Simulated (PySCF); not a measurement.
pinacolborane (C₆H₁₃BO₂), singlet, at a GFN2-xTB geometry; MP2/STO-3G run with PySCF.

This input is right and runs as meant.

Here is a job for PySCF.
```python
from pyscf import gto, scf, mp

mol = gto.Mole()
mol.atom = '''
    C    -1.77504489   -0.15419211    0.95810353
    C    -0.76840575   -0.13730342   -0.19880335
    C    -1.15823124   -1.21383039   -1.21017274
    O    -0.86942477    1.14841393   -0.81692468
    B     0.21679455    1.88224231   -0.47765229
    O     1.13781395    1.18178064    0.22559658
    C     0.73092190   -0.18813684    0.28138958
    C     0.93589637   -0.71651378    1.70003172
    C     1.64641146   -0.96262237   -0.67469209
    H    -2.76727097    0.03377745    0.55440757
    H    -1.54858855    0.63559343    1.66969349
    H    -1.77551462   -1.11521817    1.46352174
    H    -2.20548957   -1.08539787   -1.47234630
    H    -0.57277491   -1.13035295   -2.12003870
    H    -1.02218357   -2.20221407   -0.77984665
    H     0.34570089    3.00142624   -0.76166501
    H     0.43205319   -0.09141387    2.43008365
    H     1.99904572   -0.70697816    1.92719343
    H     0.56858196   -1.73602217    1.77924377
    H     1.55575249   -0.57339505   -1.68547743
    H     2.67628670   -0.82371634   -0.35394660
    H     1.41402789   -2.02326310   -0.66707659
'''
mol.basis = 'sto-3g'
mol.verbose = 4
mol.build()

mf = scf.RHF(mol)
mf.kernel()

pt = mp.MP2(mf)
pt.kernel()
print('E(MP2) = %.10f' % pt.e_tot)
```

It converges to -404.66878 Eh.

Edit:
```diff
 mol.basis = 'sto-3g'
+mol.max_memory = 4
 mol.build()
```

What happens when this is run?

max_memory was typed in GB, but PySCF reads MB. The program accepts it and gives the same energy as the correct input, -404.66878 Eh, so here the slip does no harm.

Edit:
```diff
 mol.atom = '''
-    C    -1.77504489   -0.15419211    0.95810353
-    C    -0.76840575   -0.13730342   -0.19880335
-    C    -1.15823124   -1.21383039   -1.21017274
-    O    -0.86942477    1.14841393   -0.81692468
-    B     0.21679455    1.88224231   -0.47765229
-    O     1.13781395    1.18178064    0.22559658
-    C     0.73092190   -0.18813684    0.28138958
-    C     0.93589637   -0.71651378    1.70003172
-    C     1.64641146   -0.96262237   -0.67469209
-    H    -2.76727097    0.03377745    0.55440757
-    H    -1.54858855    0.63559343    1.66969349
-    H    -1.77551462   -1.11521817    1.46352174
-    H    -2.20548957   -1.08539787   -1.47234630
-    H    -0.57277491   -1.13035295   -2.12003870
-    H    -1.02218357   -2.20221407   -0.77984665
-    H     0.34570089    3.00142624   -0.76166501
-    H     0.43205319   -0.09141387    2.43008365
-    H     1.99904572   -0.70697816    1.92719343
-    H     0.56858196   -1.73602217    1.77924377
-    H     1.55575249   -0.57339505   -1.68547743
-    H     2.67628670   -0.82371634   -0.35394660
-    H     1.41402789   -2.02326310   -0.66707659
+C    -3.35434870   -0.29138086    1.81055327
+C    -1.45207642   -0.25946586   -0.37568388
+C    -2.18873983   -2.29380700   -2.28689504
+O    -1.64297470    2.17018781   -1.54376391
+B     0.40968232    3.55692247   -0.90263201
+O     2.15015675    2.23324175    0.42631575
+C     1.38124221   -0.35552710    0.53174924
+C     1.76858782   -1.35401481    3.21259435
+C     3.11126675   -1.81909264   -1.27498327
+H    -5.22938425    0.06383013    1.04767847
+H    -2.92640824    1.20109751    3.15526341
+H    -3.35523636   -2.10745691    2.76565527
+H    -4.16777126   -2.05110471   -2.78233127
+H    -1.08238771   -2.13605750   -4.00629252
+H    -1.93164700   -4.16158146   -1.47369659
+H     0.65328000    5.67187358   -1.43933827
+H     0.81646220   -0.17274718    4.59219256
+H     3.77764892   -1.33599510    3.64186777
+H     1.07446418   -3.28060645    3.36228343
+H     2.93994612   -1.08355961   -3.18509073
+H     5.05744889   -1.55659829   -0.66886214
+H     2.67212544   -3.82341314   -1.26059206
 '''
```

Predict the outcome of the edited job.

Coordinates in bohr were typed where the program reads ångström. The run doesn't converge: `SCF not converged.`.

Edit:
```diff
 mol.basis = 'sto-3g'
+mol.spin = 2
 mol.build()
-mf = scf.RHF(mol)
+mf = scf.UHF(mol)
 mf.kernel()
```

Predict the outcome of the edited job.

The spin was typed as 2, another state of the same parity. The run ends without an error, but with the wrong result: -404.38800 Eh against -404.66878 Eh for the correct input (176.2 kcal/mol). Signs: electrons (alpha, beta) 36, 34 in place of 35, 35; <S^2> 2.01 in place of 0.00; MP2 correlation energy -0.4306 Eh in place of -0.4337 Eh.

Edit:
```diff
 mf = scf.RHF(mol)
-mf.kernel()
+mf.kernel
+print('E =', mf.e_tot)
```

What happens when this is run?

mf.kernel was named but not called. The script prints E = 0, as no SCF has run by then; the correlated step runs the SCF itself and ends at -404.66878 Eh, so the printed SCF energy alone is wrong.
